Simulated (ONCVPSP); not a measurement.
# How hard is this neptunium (Np) ONCV potential?

ONCVPSP 4.0.1 input, shortened (lines: element, Z, core and valence counts, functional; n l f; lmax; l rc ep ncon nbas qcut; lloc lpopt rc5 dvloc0; l nproj debl; icmod fcfact rcfact), PW91, scalar-relativistic:

```
  Np 93.00   13    5  -109134      upf
    1    0    2.00
    2    0    2.00
    2    1    6.00
    3    0    2.00
    3    1    6.00
    3    2   10.00
    4    0    2.00
    4    1    6.00
    4    2   10.00
    4    3   14.00
    5    0    2.00
    5    1    6.00
    5    2   10.00
    5    3    4.00
    6    0    2.00
    6    1    6.00
    6    2    1.00
    7    0    2.00
    3
    0    2.70    0.00    4    7    4.20
    1    2.90    0.00    4    7    4.00
    2    2.90    0.00    4    8    3.00
    3    1.85    0.00    3    8    8.50
    4    5    1.80    2.00
    0    2    1.30
    1    2    3.40
    2    2    1.20
    3    3    1.50
    0    0.00    0.00
```

Task: For each optimised wave give the share of its norm inside rc, the residual kinetic energy above qcut (Ha) and the cutoffs (Ha) for errors of 10, 1, 0.1 and 0.01 mHa per electron.

Result:

```csv
wave,norm inside rc,residual KE,10 mHa,1 mHa,0.1 mHa,0.01 mHa
6s,0.988,7.2e-06,2.4,4.8,7.1,9.2
7s,0.153,4.8e-05,2.3,6.0,8.3,18.7
6p,0.953,5.0e-07,3.9,5.1,6.2,7.0
p projector 2,0.185,2.5e-04,5.2,6.7,15.8,24.9
6d,0.487,1.3e-03,3.4,4.8,15.0,26.5
d projector 2,0.149,5.7e-03,4.2,5.6,10.4,22.0
5f,0.799,1.3e-05,25.7,29.8,33.2,39.8
f projector 2,0.193,5.0e-05,26.7,31.3,35.0,61.1
f projector 3,0.175,1.9e-04,28.5,33.2,38.8,65.0
```

The occupied waves need 30 Ha and 33 Ha for 1 and 0.1 mHa. 1 of 4 tests not solved or not reliable.

The ONCVPSP run behind this took 8.5 s of wall time on one thread (processor not recorded).
